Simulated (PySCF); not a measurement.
## How methods differ on the ionisation energy of Rn²⁺

Rn²⁺ [Xe] 4f14 5d10 6s2 6p4 [6p1/2^2 6p3/2^2, M_J = 2] → Rn³⁺ [Xe] 4f14 5d10 6s2 6p3 [6p1/2^2 6p3/2^1, M_J = 3/2], as a difference of total energies. Computed with PySCF 2.14 in x2c-QZVPPall-2c, with the two-component X2C-1e Hamiltonian. Correlated levels: [Kr] 4d10 4f14 frozen; the 46 highest virtual spinors dropped. "Screened" scales the spin-orbit matrix elements by Boettger's factors to mimic the two-electron term; Breit and QED terms are absent.

```csv
method,ionisation energy (eV)
GHF (spin-free),27.343
GMP2 (spin-free),28.477
GHF (screened spin-orbit),27.639
GMP2 (screened spin-orbit),28.483
```

How much does correlation contribute at GMP2 (screened spin-orbit)?

28.483 − (27.639) = 0.844 eV, measured against GHF (screened spin-orbit).

The spin-free rows relax to the high-spin LS determinant and lack the spin-orbit shift.

The labels give the starting determinants; with spin-orbit coupling the two ends relaxed to ⟨J²⟩ = 6.03, ⟨L²⟩ = 3.15, ⟨S²⟩ = 1.83 and ⟨J²⟩ = 3.76, ⟨L²⟩ = 1.73, ⟨S²⟩ = 2.41.

For comparison: 29.4 ± 1 eV (semi-empirical (NIST evaluation); NIST Atomic Spectra Database, ionization energies).
